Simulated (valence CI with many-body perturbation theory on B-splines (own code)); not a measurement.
## Level structure of Ds XXIX

Computed by relativistic CI+MBPT: four valence electrons over a frozen Dirac-Fock core [Xe] 4f14 5d10, a basis of 7 s, 7 p, 7 d, 7 f, 4 g, 2 h functions for each j, with the one-electron correlation potential Σ1 (screened to all orders), the two-electron term Σ2, the three-electron term Σ3, Breit, model QED; selected single and double excitations, second order for the rest, scaled by the run's own slope (own B-spline code, finite nucleus).

The last digits are not significant, and no measured levels were compared; by estimate large intervals hold to a few tenths of a per cent, small ones and those within an open d or f shell to about a per cent. The start configuration was taken from a lighter ion of the sequence.

Levels 91 to 135 of 196, with energies above the lowest level, (5f5/2^4) J=4. "Leading %" is the weight of the configuration and term that name the level; weights of strongly mixed levels are sums over their largest components and can fall short. In the jj column 3d3/2^4 stands for four electrons in 3d with j = 3/2. Lifetimes count E1, E2, E3, M1 and M2 decay at the calculated energies, and are blank where another channel may lead or the interval is too uncertain; long ones can be off by a factor of two.

| No. | Configuration | Term | J | E (cm⁻¹) | Leading % | Lifetime | Leading jj |
| --- | --- | --- | --- | --- | --- | --- | --- |
| 91 | 5f3 6s | 3D° | 2 | 157730 | 33 | 17.2 μs | 5f5/2 5f7/2^2 6s (90 %) |
| 92 | 5f3 6s | 3G° | 3 | 158820 | 29 | 11.7 μs | 5f5/2 5f7/2^2 6s (95 %) |
| 93 | 5f4 | 3H | 5 | 158850 | 44 | 33.6 μs | 5f5/2^2 5f7/2^2 (81 %) |
| 94 | 5f4 | 5D | 2 | 159170 | 35 | 7.12 μs | 5f5/2^2 5f7/2^2 (70 %) |
| 95 | 5f4 | 3G | 3 | 161200 | 42 | 8.33 μs | 5f5/2^2 5f7/2^2 (85 %) |
| 96 | 5f4 | 3G | 4 | 161340 | 53 | 9.35 μs | 5f5/2^2 5f7/2^2 (88 %) |
| 97 | 5f3 6s | 3G° | 4 | 162680 | 36 | 5.52 μs | 5f5/2 5f7/2^2 6s (88 %) |
| 98 | 5f4 | 3F | 3 | 162710 | 31 | 29.5 μs | 5f5/2^2 5f7/2^2 (79 %) |
| 99 | 5f3 6s | 1H° | 5 | 163530 | 32 | 9.52 μs | 5f5/2 5f7/2^2 6s (92 %) |
| 100 | 5f3 6s | 3I° | 7 | 165010 | 47 | 15.1 μs | 5f5/2 5f7/2^2 6s (94 %) |
| 101 | 5f2 6s2 | 1I | 6 | 165290 | 51 | 23.6 μs | 5f5/2 5f7/2 6s^2 (82 %) |
| 102 | 5f3 6s | 3S° | 1 | 165870 | 36 | 27.7 μs | 5f5/2 5f7/2^2 6s (97 %) |
| 103 | 5f4 | 3K | 7 | 167070 | 58 | 66.4 μs | 5f5/2 5f7/2^3 (72 %) |
| 104 | 5f4 | 1L | 8 | 167110 | 47 | 94.0 μs | 5f5/2^2 5f7/2^2 (93 %) |
| 105 | 5f2 6s2 | 3P | 2 | 167970 | 39 | 4.03 μs | 5f5/2 5f7/2 6s^2 (72 %) |
| 106 | 5f3 6s | 3F° | 3 | 169010 | 37 | 13.2 μs | 5f5/2 5f7/2^2 6s (81 %) |
| 107 | 5f3 6s | 3P° | 0 | 169460 | 68 | 5.37 μs | 5f5/2 5f7/2^2 6s (100 %) |
| 108 | 5f4 | 5D | 0 | 169560 | 45 | 39.1 μs | 5f5/2^2 5f7/2^2 (82 %) |
| 109 | 5f3 6s | 1H° | 5 | 169720 | 36 | 7.52 μs | 5f5/2 5f7/2^2 6s (81 %) |
| 110 | 5f3 6s | 3I° | 6 | 171280 | 36 | 36.5 μs | 5f5/2 5f7/2^2 6s (93 %) |
| 111 | 5f4 | 3K | 7 | 171550 | 55 | 29.4 μs | 5f5/2^2 5f7/2^2 (77 %) |
| 112 | 5f2 6s2 | 3P | 1 | 174380 | 77 | 1.80 μs | 5f5/2 5f7/2 6s^2 (77 %) |
| 113 | 5f4 | 5I | 8 | 174390 | 41 | 78.4 μs | 5f5/2 5f7/2^3 (82 %) |
| 114 | 5f3 6s | 3D° | 3 | 175370 | 44 | 4.83 μs | 5f5/2^2 5f7/2 6s (59 %) |
| 115 | 5f3 6s | 1D° | 2 | 176060 | 42 | 4.16 μs | 5f5/2 5f7/2^2 6s (94 %) |
| 116 | 5f3 6s | 3G° | 4 | 176720 | 35 | 11.4 μs | 5f5/2 5f7/2^2 6s (92 %) |
| 117 | 5f4 | 3F | 3 | 177290 | 40 | 22.8 μs | 5f5/2^2 5f7/2^2 (80 %) |
| 118 | 5f3 6s | 3D° | 1 | 177360 | 25 | 4.51 μs | 5f5/2 5f7/2^2 6s (97 %) |
| 119 | 5f3 6s | 3I° | 7 | 177800 | 84 | 16.0 μs | 5f5/2 5f7/2^2 6s (99 %) |
| 120 | 5f4 | 3H | 5 | 178000 | 44 | 4.87 μs | 5f5/2^2 5f7/2^2 (78 %) |
| 121 | 5f4 | 1I | 6 | 179850 | 36 | 29.1 μs | 5f5/2^2 5f7/2^2 (83 %) |
| 122 | 5f4 | 3G | 4 | 180130 | 30 | 2.58 μs | 5f5/2^2 5f7/2^2 (76 %) |
| 123 | 5f3 6s | 3L° | 9 | 180290 | 100 | 47.9 μs | 5f5/2 5f7/2^2 6s (100 %) |
| 124 | 5f3 6s | 5D° | 2 | 180490 | 34 | 8.33 μs | 5f5/2 5f7/2^2 6s (96 %) |
| 125 | 5f3 6s | 3G° | 5 | 183640 | 37 | 8.64 μs | 5f5/2 5f7/2^2 6s (97 %) |
| 126 | 5f4 | 3P | 2 | 183710 | 42 | 5.85 μs | 5f5/2^2 5f7/2^2 (66 %) |
| 127 | 5f3 6s | 1I° | 6 | 185870 | 64 | 11.1 μs | 5f5/2 5f7/2^2 6s (94 %) |
| 128 | 5f4 | 3G | 4 | 186370 | 48 | 3.65 μs | 5f5/2 5f7/2^3 (74 %) |
| 129 | 5f4 | 3P | 1 | 187260 | 39 | 6.83 μs | 5f5/2 5f7/2^3 (51 %) |
| 130 | 5f3 6s | 3F° | 3 | 188460 | 41 | 5.77 μs | 5f5/2 5f7/2^2 6s (94 %) |
| 131 | 5f3 6s | 3D° | 1 | 188750 | 75 | 2.45 μs | 5f5/2 5f7/2^2 6s (93 %) |
| 132 | 5f4 | 3F | 2 | 189060 | 40 | 6.90 μs | 5f5/2 5f7/2^3 (72 %) |
| 133 | 5f3 6s | 1L° | 8 | 189130 | 54 | 16.6 μs | 5f5/2 5f7/2^2 6s (94 %) |
| 134 | 5f4 | 3L | 9 | 190130 | 72 | 87.1 μs | 5f5/2 5f7/2^3 (100 %) |
| 135 | 5f4 | 3I | 5 | 191020 | 28 | 22.4 μs | 5f5/2 5f7/2^3 (88 %) |

Where two levels of one J and parity lie close, their mixing, g and order are uncertain.

Time and hardware: the calculation behind this needed 3 min on one thread of Intel Xeon at 2.3 GHz. The host was shared, so the time is rough.
